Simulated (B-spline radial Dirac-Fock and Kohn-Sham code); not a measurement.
# Form factor and incoherent scattering function of U⁶⁶⁺

System: U⁶⁶⁺ in the configuration 1s2 2s2 2p6 3s2 3p6 3d8.

These are calculated numbers from a radial finite-basis atomic code; the model is Dirac-Fock orbitals of the configuration average with a finite nucleus. f₀ is the Fourier transform of the spherical electron density, S the Waller-Hartree incoherent function, and s = sin θ/λ. The electron scattering factor follows from the Mott-Bethe formula f_e = 0.023934 Å⁻¹·(Z − f₀)/s².

```tsv
s (Å⁻¹)	f₀	S	f_e (Å)
0	26.000	0.000	–
0.05	25.993	0.006	631.925
0.1	25.972	0.025	158.032
0.15	25.936	0.056	70.274
0.2	25.887	0.099	39.559
0.25	25.824	0.154	25.342
0.3	25.747	0.221	17.619
0.35	25.656	0.299	12.962
0.4	25.552	0.389	9.940
0.45	25.435	0.491	7.867
0.5	25.305	0.603	6.385
0.6	25.008	0.859	4.454
0.7	24.662	1.155	3.289
0.8	24.271	1.488	2.533
0.9	23.839	1.853	2.014
1	23.369	2.248	1.643
1.1	22.864	2.669	1.368
1.2	22.329	3.111	1.158
1.4	21.183	4.047	0.865
1.6	19.964	5.026	0.673
1.8	18.704	6.022	0.541
2	17.434	7.014	0.446
2.5	14.384	9.369	0.297
3	11.737	11.446	0.213
3.5	9.634	13.214	0.161
4	8.071	14.706	0.126
5	6.188	17.058	0.082
6	5.214	18.819	0.058
```

f₀ starts at the number of electrons, 26, and has fallen to half at s ≈ 2.76 Å⁻¹. The sum of ⟨r²⟩ over the electrons is 0.3842 bohr². For an ion f_e diverges as s goes to zero, because of the net charge.
